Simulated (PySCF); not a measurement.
Species: C₈H₉N.
Numbering: `[CH3:1]/[CH:2]=[CH:3]/[c:4]1[cH:5][cH:6][n:7][cH:8][cH:9]1`

Geometry (GFN2-xTB, Å), atoms numbered from 1 in this order:
```
atom  x, y, z in Å
C1    -3.271   -0.392   -0.255
C2    -1.793   -0.532   -0.361
C3    -0.921    0.318    0.177
C4     0.530    0.232    0.107
C5     1.307    1.226    0.708
C6     2.686    1.141    0.645
N7     3.331    0.157    0.040
C8     2.603   -0.788   -0.532
C9     1.220   -0.802   -0.531
H10   -3.699   -1.281    0.206
H11   -3.710   -0.298   -1.249
H12   -3.544    0.480    0.334
H13   -1.453   -1.392   -0.922
H14   -1.298    1.171    0.730
H15    0.835    2.053    1.217
H16    3.312    1.897    1.103
H17    3.164   -1.577   -1.017
H18    0.692   -1.606   -1.019
```

Definitions: NICS(0) = −σiso at the ring centroid; NICS(1) = −σiso and NICS(1)zz = −σzz at ±1 Å along the ring normal z. Level: GIAO PBE0/pcSseg-1 (PySCF, non-relativistic, gas phase) on the GFN2-xTB geometry, one conformer.

Ring bond lengths (Å), with Mayer bond orders in brackets: C4–C5 1.398 (1.35), C5–C6 1.383 (1.41), C6–N7 1.323 (1.48), N7–C8 1.323 (1.47), C8–C9 1.383 (1.43), C9–C4 1.397 (1.37).

Q: What do the NICS probes read (ppm)?

A: 
| ring | type | NICS(0) | NICS(1), two faces | NICS(1)zz, two faces | rms pucker (Å) | centre to ring atoms, mean (Å) |
| --- | --- | --- | --- | --- | --- | --- |
| C4–C5–C6–N7–C8–C9 | 6-membered ring with N; formal bonds all aromatic | -6.6 | -10.6 / -10.6 | -26.1 / -26.1 | 0.00 | 1.37 |

Q: What can be read from them?

A: 
- C4–C5–C6–N7–C8–C9: mean NICS(1)zz -26.1 ppm, shielded. For a flat ring without four-coordinate atoms the NICS criterion counts such a value as aromatic.

Q: How equal are the bonds by HOMA? HOMA = 1 − mean of α(R − Ropt)² over the ring bonds, with Krygowski's 1993 parameters (CC: Ropt 1.388 Å, α 257.7 Å⁻²; CN: Ropt 1.334 Å, α 93.52 Å⁻²).

A: 
- C4–C5–C6–N7–C8–C9: HOMA 0.99; the largest term is that of C4–C5, α(R − Ropt)² = 0.03. The geometric and the magnetic index point the same way.

Q: At the first NICS(1) probe listed for ring C4–C5–C6–N7–C8–C9, 1 Å off the ring, what do the in-plane components average?

A: The isotropic value is a third of the trace: (3 × -10.6 − (-26.1))/2 = -2.8 ppm.

Q: Give the inner angles of the rings and the Hirshfeld charges of the ring atoms.

A: 
- C4–C5–C6–N7–C8–C9: C4 116.6° (+0.011 e), C5 119.4° (-0.058 e), C6 123.6° (+0.013 e), N7 117.4° (-0.170 e), C8 123.9° (+0.013 e), C9 119.1° (-0.057 e); sum 720.0° against 720° for a flat convex ring.

Q: How shielded are the nuclei of the rings and their hydrogens (means over atoms taken as equivalent)?

A: 
```
   atoms                          environment  σ isotropic (ppm)
      C4          substituted aromatic carbon               38.4
 C5 (×2)                   aromatic CH carbon               62.4
 C6 (×2)  aromatic CH next to a ring nitrogen               30.6
      N7               pyridine-type nitrogen              -90.0
H15 (×2)                    aromatic hydrogen              24.44
H16 (×2)                    aromatic hydrogen              22.84
```

Cost: the PBE0/pcSseg-1 NMR shielding run behind this (18 atoms in its input) needed 1.9 min of wall time on one thread (processor not recorded).
